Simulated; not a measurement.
CH6AlBO can be A, `BO[CH2][AlH2]`, or B, `B[CH2][AlH][OH]`.

Gas-phase electronic energies from the program, PBE0-D4/def2-TZVP geometries. CCSD(T)/CBS is the MP2 limit (def2-TZVPP, def2-QZVPP) plus CCSD(T) − MP2 in def2-TZVPP, frozen cores. DFT in def2-TZVPP. Each species was taken in one conformer, which may not be the lowest.

A:

```xyz
10

B    -0.039    1.414    1.378
O    -0.613    0.329    0.847
C    -0.515    0.002   -0.540
Al    0.521   -1.652   -0.865
H     0.583    2.173    0.678
H    -0.173    1.579    2.555
H    -0.084    0.846   -1.099
H    -1.536   -0.115   -0.924
H     1.359   -2.317    0.303
H     0.498   -2.260   -2.333
```

B:

Z-matrix (Å, degrees):
```
C
Al 1 1.973
B 1 1.509 2 102.1
H 1 1.095 2 101.1 3 -121.2
H 1 1.094 2 102.4 3 122.1
O 2 1.693 1 116.1 3 -87.8
H 2 1.582 1 123.1 3 96.2
H 3 1.199 1 120.9 2 89.7
H 3 1.202 1 120.5 2 -84.8
H 6 0.956 2 123.8 1 -176.6
```

Problem. Which is lower in electronic energy at CCSD(T)/CBS, and by how much? (Best estimate.)

Solution. The program gave: B, by 159.9 kJ/mol.

Problem. Give E(B) − E(A) in kJ/mol with CCSD(T)/def2-SVP, r2SCAN-D4, ωB97M-V, PBE-D4, LDA (SPW92), CCSD/def2-TZVPP, HF/def2-TZVPP. (Best estimate.)

Solution. The program gave: CCSD(T)/def2-SVP -125.6, r2SCAN-D4 -162.1, ωB97M-V -154.1, PBE-D4 -149.5, LDA (SPW92) -147.7, CCSD/def2-TZVPP -154.9, HF/def2-TZVPP -140.7. None reverses the order clearly.

Problem. Does the order hold for the free energy at 298.15 K (harmonic terms from PBE0-D4)? (Best estimate.)

Solution. The calculation gave: Yes: G(B) − G(A) = -155.8 kJ/mol, for one conformer each. Modes under 60 cm⁻¹, often nearly free rotors, make the harmonic entropy too high.

Largest T1 diagnostic: 0.014.

At CCSD(T), def2-SVP lies +34.3 kJ/mol from the extrapolated value and def2-TZVPP +4.2 kJ/mol. From BLYP to BHLYP (50 % exact exchange), in def2-TZVPP and without D4, E(B) − E(A) moves by −6.8 kJ/mol.

Wall times of runs on species here (10 atoms): CCSD(T)/def2-SVP single point (2 runs), 2.9 to 3.5 s each; PBE-D4/def2-TZVPP single point (2 runs), 2.7 to 4.4 s each; B97M-V/def2-TZVPP single point (2 runs), 9 to 10 s each; wB97M-V/def2-TZVPP single point (2 runs), 12 to 15 s each; PBE0-D4/def2-TZVP relaxation (2 runs), 45 to 49 s each; PBE0-D4/def2-TZVP vibrational analysis (2 runs), 1.9 to 2.4 min each. They ran on 2 threads of Arm Neoverse V2 or Intel Xeon Platinum 8259CL. The hosts were shared, and the program was a development build.
